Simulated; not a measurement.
Reaction (redistribution): `[SiH3]OB(S)S` + `CB(Cl)O[SiH3]` → `SB(S)Cl` + `CB(O[SiH3])O[SiH3]`

Calculated with an electronic-structure code (gas phase, PBE0-D4/def2-TZVP geometries, no zero-point term in ΔE). CBS: MP2 limit from def2 TZ/QZ plus the TZ coupled-cluster correction, frozen cores. Functionals use def2-TZVPP. Each species was taken in one conformer, which may not be the lowest.

```csv
level,ΔE (eV)
PBE-D4,0.05
PBE0,0.07
```

(1) What does CCSD(T)/CBS give? (Best estimate.)

Largest T1 diagnostic among the species: 0.013.

Results:

(1) The program gave: +0.07 eV. The listed levels differ from it by -0.02, 0.00 eV.

CCSD(T)/CBS has its own doubt, a few kJ/mol and more with outer-core shells, so smaller differences from it don't rank the levels.

Wall-clock times of runs on species here: PBE0-D4/def2-TZVP vibrational analysis (2 runs), 47 s to 2.5 min each. They ran on 4 threads of Arm Neoverse V1 (where recorded). Some shared hosts; development build.
